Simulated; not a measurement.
Consider the cleavage of the Si–B bond: `CB(O)[SiH3]` + `[OH][AlH][SiH3]` → `[SiH3][O][AlH][SiH3]` + `CBO`.

Program: an electronic-structure code. Geometries: PBE0-D4/def2-TZVP. ΔE: electronic, gas phase. CBS: MP2 limit from def2 TZ/QZ plus the TZ coupled-cluster correction, frozen cores. Functionals use def2-TZVPP. Each species was taken in one conformer, which may not be the lowest.

| level | ΔE (kcal/mol) |
| --- | --- |
| r2SCAN | -29.9 |
| HF/def2-QZVPP | -39.7 |

(1) What does CCSD(T)/CBS give? (An estimate is asked.)

Largest T1 diagnostic among the species: 0.014.

## Answers

(1) The program gave: -31.4 kcal/mol. The listed levels differ from it by 1.5, -8.3 kcal/mol.

In def2-TZVPP, CCSD(T) changes the Hartree–Fock value by +7.8 kcal/mol (the triples alone add +1.1 kcal/mol) and MP2 changes it by +6.1 kcal/mol. From PBE to PBE0 (25 % exact exchange), in def2-TZVPP and without D4, ΔE moves by −2.6 kcal/mol.

CCSD(T)/CBS has its own doubt, a few kJ/mol and more with outer-core shells, so smaller differences from it don't rank the levels.

Wall times of runs on species here: PBE0-D4/def2-TZVP vibrational analysis (3 runs), 39 s to 3.1 min each. They ran on 2 threads of Arm Neoverse V1 or Intel Xeon Platinum 8259CL (where recorded). Some shared hosts; development build.
